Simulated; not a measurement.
Reaction (hydrogenolysis of a Ga–C bond): `[F][Ga]([F])[CH2][SeH]` + H₂ → `[F][GaH][F]` + `C[SeH]`

Program: an electronic-structure code. Geometries: PBE0-D4/def2-TZVP. ΔE: electronic, gas phase. CCSD(T)/CBS adds triple-zeta CCSD(T) − MP2 to the extrapolated MP2 energy (def2 sets, frozen cores). This one scheme is used for every species. DFT in def2-TZVPP. For Ga, Se outer-core shells are correlated without core-valence functions, which leaves a few kJ/mol of doubt a bond. Scalar relativity is left out up to krypton. Each species was taken in one conformer, which may not be the lowest.

CCSD(T)/CBS gives -4.3 kcal/mol.

(1) Another level gave -5.3 kcal/mol. Which?
A. CAM-B3LYP-D4/def2-TZVPP
B. ωB97M-V/def2-TZVPP
C. CAM-B3LYP/def2-TZVPP
D. RPA@PBE/def2-TZVPP

Largest T1 diagnostic among the species: 0.015.

## Answers

(1) D. RPA@PBE/def2-TZVPP -5.3, ωB97M-V -6.6, CAM-B3LYP -9.4, CAM-B3LYP-D4 -7.7 kcal/mol.

In def2-TZVPP, CCSD(T) changes the Hartree–Fock value by +7.9 kcal/mol (the triples alone add +1.5 kcal/mol) and MP2 changes it by +9.5 kcal/mol. From r2SCAN to r2SCAN0 (25 % exact exchange), in def2-TZVPP and without D4, ΔE moves by −1.0 kcal/mol. At CCSD(T), def2-SVP lies −2.7 kcal/mol from the extrapolated value and def2-TZVPP −1.0 kcal/mol.

CCSD(T)/CBS has its own doubt, a few kJ/mol and more with outer-core shells, so smaller differences from it don't rank the levels.

Wall-clock times of runs on species here (2 to 8 atoms): CCSD(T)/def2-SVP single point (4 runs), 0.1 to 17 s each; B3LYP-D4/def2-TZVPP single point (4 runs), 0.1 to 6.5 s each; wB97M-V/def2-TZVPP single point (4 runs), 0.15 to 16 s each; PBE0-D4/def2-TZVP vibrational analysis (4 runs), 0.15 s to 3.2 min each. They ran on 2 to 4 threads of Arm Neoverse V2 (where recorded). Some hosts were shared with other jobs. The program was a development build.
